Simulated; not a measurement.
Values are calculated unless marked as measured or tabulated.
Lr25+, configuration [Xe] 4f14 5d10 (the NIST ground configuration). Code: a radial shooting solver on a logarithmic mesh with Libxc functionals. Model: Dirac Kohn-Sham, PBE, spin-unpolarised, spherical densities, point nucleus.

Normalised radial functions P(r) = r R(r) (large component), r in bohr:

| r | 5s1/2 | 5p3/2 |
|---|---|---|
| 0.001406 | 0.2750 | 0.0096 |
| 0.001611 | 0.2918 | 0.0122 |
| 0.001831 | 0.3071 | 0.0153 |
| 0.002097 | 0.3224 | 0.0194 |
| 0.002384 | 0.3355 | 0.0243 |
| 0.002731 | 0.3472 | 0.0306 |
| 0.003129 | 0.3558 | 0.0386 |
| 0.003556 | 0.3603 | 0.0478 |
| 0.004074 | 0.3599 | 0.0598 |
| 0.00463 | 0.3537 | 0.0736 |
| 0.005305 | 0.3394 | 0.0913 |
| 0.006029 | 0.3174 | 0.1112 |
| 0.006908 | 0.2837 | 0.1364 |
| 0.007851 | 0.2410 | 0.1641 |
| 0.008995 | 0.1830 | 0.1981 |
| 0.01022 | 0.1162 | 0.2343 |
| 0.01171 | 0.0328 | 0.2770 |
| 0.01331 | -0.0561 | 0.3202 |
| 0.01525 | -0.1583 | 0.3676 |
| 0.01747 | -0.2633 | 0.4138 |
| 0.01986 | -0.3578 | 0.4527 |
| 0.02275 | -0.4442 | 0.4841 |
| 0.02586 | -0.5017 | 0.4982 |
| 0.02963 | -0.5252 | 0.4898 |
| 0.03367 | -0.5007 | 0.4528 |
| 0.03858 | -0.4162 | 0.3759 |
| 0.04384 | -0.2784 | 0.2645 |
| 0.05023 | -0.0759 | 0.1054 |
| 0.05709 | 0.1508 | -0.0751 |
| 0.06541 | 0.3985 | -0.2825 |
| 0.07494 | 0.6080 | -0.4779 |
| 0.08517 | 0.7231 | -0.6173 |
| 0.09758 | 0.7124 | -0.6795 |
| 0.1109 | 0.5523 | -0.6266 |
| 0.1271 | 0.2296 | -0.4360 |
| 0.1444 | -0.1714 | -0.1416 |
| 0.1654 | -0.6081 | 0.2453 |
| 0.188 | -0.9201 | 0.6042 |
| 0.2154 | -1.0340 | 0.8801 |
| 0.2448 | -0.8731 | 0.9551 |
| 0.2805 | -0.4240 | 0.7841 |
| 0.3188 | 0.1771 | 0.3952 |
| 0.3653 | 0.8533 | -0.1824 |
| 0.4185 | 1.3975 | -0.7948 |
| 0.4756 | 1.6731 | -1.2673 |
| 0.5449 | 1.6744 | -1.5482 |
| 0.6193 | 1.4462 | -1.5649 |
| 0.7096 | 1.0699 | -1.3563 |
| 0.8064 | 0.7023 | -1.0348 |
| 0.9239 | 0.3854 | -0.6714 |
| 1.05 | 0.1877 | -0.3873 |
| 1.203 | 0.0730 | -0.1830 |
| 1.367 | 0.0248 | -0.0760 |
| 1.567 | 0.0062 | -0.0242 |
| 1.78 | 0.0013 | -0.0066 |
| 2.04 | 0.0002 | -0.0013 |

5s1/2: eigenvalue -1100.8 eV, 4 radial nodes at r = 0.0123, 0.0525, 0.137, 0.308 bohr, <r> = 0.522 bohr, 90 % of the charge inside 0.732 bohr. 5p3/2: eigenvalue -881.49 eV, 3 radial nodes at r = 0.0542, 0.152, 0.351 bohr, <r> = 0.601 bohr, 90 % of the charge inside 0.844 bohr.

Run time: the run behind this took 0.16 s (wall time) on one thread (processor not recorded).
